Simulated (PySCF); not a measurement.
Intended: BeF$_{2}$, charge -1, doublet, at a GFN2-xTB geometry (such geometries of metal compounds can be far from the true shape) (a state made from the parent by changing its charge; the spin is typed, not shown lowest), PySCF with CAMB3LYP/6-31+G*, TDA.

The PySCF input:
```python
from pyscf import gto, scf, dft, tdscf

mol = gto.M(
    atom='''
Be    0.16083742   -0.61394482    0.36901490
F     1.18939795    0.12779708   -0.63035450
F    -1.26088124    0.14506728    0.46634788
''',
    basis='6-31+g*',
    charge=-1,
    spin=1,
    verbose=4,
)

mf = dft.UKS(mol)
mf.xc = 'camb3lyp'
mf.kernel()
td = mf.TDA()
td.nstates = 5
td.max_cycle = 1
td.kernel()
td.analyze()
```

Output, abridged:

```
eigh max_cycle = 1

TD-SCF states [0, 1, 2, 3, 4] not converged.
Excitation energies (eV)
[2.36355096 2.74268407 2.88563456 3.40026    4.43876667]

** Excitation energies and oscillator strengths **
Excited State   1:      2.36355 eV    524.57 nm  f=0.2123
      12a ->   13a      0.98520
      12a ->   17a      0.17142
Excited State   2:      2.74268 eV    452.05 nm  f=0.1728
      12a ->   14a      1.00000
Excited State   3:      2.88563 eV    429.66 nm  f=0.1421
      12a ->   15a     -0.95597
      12a ->   16a      0.29346
Excited State   4:      3.40026 eV    364.63 nm  f=0.0005
      12a ->   15a     -0.29346
      12a ->   16a     -0.95597
Excited State   5:      4.43877 eV    279.32 nm  f=0.0193
      12a ->   13a     -0.17142
      12a ->   17a      0.98520

** Transition electric dipole moments (AU) **
state          X           Y           Z        Dip. S.      Osc.
  1         0.6604      1.0493      1.4590      3.6659      0.2123
  2         1.4642     -0.0116     -0.6544      2.5723      0.1728
  3         0.3088     -1.1862      0.7129      2.0107      0.1421
  4        -0.0176      0.0657     -0.0397      0.0062      0.0005
  5         0.1453      0.2308      0.3209      0.1773      0.0193

** Transition velocity dipole moments (imaginary part, AU) **
state          X           Y           Z        Dip. S.      Osc.
  1         0.0492      0.0781      0.1086      0.0203      0.1558
  2         0.1040     -0.0009     -0.0465      0.0130      0.0858
  3         0.0302     -0.1159      0.0697      0.0192      0.1208
  4         0.0018     -0.0071      0.0043      0.0001      0.0004
  5         0.0234      0.0372      0.0517      0.0046      0.0188

** Transition magnetic dipole moments (imaginary part, AU) **
state          X           Y           Z
  1         0.5692     -0.0040     -0.2548
  2        -0.1643     -0.2612     -0.3629
  3        -0.0001      0.0003      0.0005
  4        -0.0001      0.0000      0.0001
  5         0.4801     -0.0034     -0.2149
```

**Question.** Find the mistake and give the fix.

**Answer.** td.max_cycle is too small. The run doesn't converge: `TD-SCF states [0, 1, 2, 3, 4] not converged.`. Mend: leave the default.
```diff
 td.nstates = 5
-td.max_cycle = 1
 td.kernel()
```
With the default of 100 cycles all five excited states converge. The ground-state SCF energy, -214.53326 Eh, is converged and the same in both runs.
